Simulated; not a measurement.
Reactions of CH5FGeOSe (`C[O][GeH]([F])[SeH]`).

Computed with an electronic-structure code on PBE0-D4/def2-TZVP structures; ΔE is electronic, products minus reactants. CCSD(T)/CBS is the MP2 limit (def2-TZVPP, def2-QZVPP) plus CCSD(T) − MP2 in def2-TZVPP, frozen cores. This one scheme is used for every species, atoms too. No spin–orbit coupling; open shells (•) take unrestricted orbitals. Spin–orbit coupling would lower the free atoms: a little for C, F, O; clearly for Ge, Se. For Ge, Se, Ti outer-core shells are correlated without core-valence functions, so the limit isn't a true one: a few kJ/mol of doubt a bond, and 10 to 20 or more in all where bonds break to atoms. Scalar relativity is left out up to krypton. One conformer a species, not always the lowest.

Q: Order these by ΔE at CCSD(T)/CBS, lowest first. (Estimate.)
A. `C[O][GeH]([F])[SeH]` + CH₃NH₂ → `C[NH][GeH]([F])[O]C` + H₂Se
B. `C[O][GeH]([F])[SeH]` + HCl → `C[O][GeH]([F])[Cl]` + H₂Se
C. `C[O][GeH]([F])[SeH]` + H₂S → `C[O][GeH]([F])[SH]` + H₂Se
D. `C[O][GeH]([F])[SeH]` → C• + F• + Ge• + 5 H• + O• + Se•
E. `C[O][GeH]([F])[SeH]` + H₂ → `C[O][GeH2][SeH]` + H–F
F. `C[O][GeH]([F])[SeH]` + `[OH][Ti]([F])([F])[SH]` → `C[O][GeH]([F])[SH]` + `[OH][Ti]([F])([F])[SeH]`
G. `C[O][GeH]([F])[SeH]` + CH₄ → `C[O][GeH]([CH3])[SeH]` + H–F

A: B (-9.4 kJ/mol), F (+1.2 kJ/mol), C (+10.5 kJ/mol), A (+36.3 kJ/mol), E (+47.0 kJ/mol), G (+73.2 kJ/mol), D (+3411.5 kJ/mol).

Largest T1 diagnostic: 0.024, for `[OH][Ti]([F])([F])[SH]`.

Wall times of runs on species here (2 to 14 atoms): PBE0-D4/def2-TZVP vibrational analysis (8 runs), 0.15 s to 2.7 min each on 2 to 4 threads; PBE0-D4/def2-TZVP relaxation (14 runs), 0.15 s to 1.9 min each on 2 threads, plus one NVIDIA H100 GPU for 7 of the runs. They ran on AMD EPYC 7R13 or Arm Neoverse V1 (where recorded). Some hosts and some GPUs were shared, and the program was a development build.
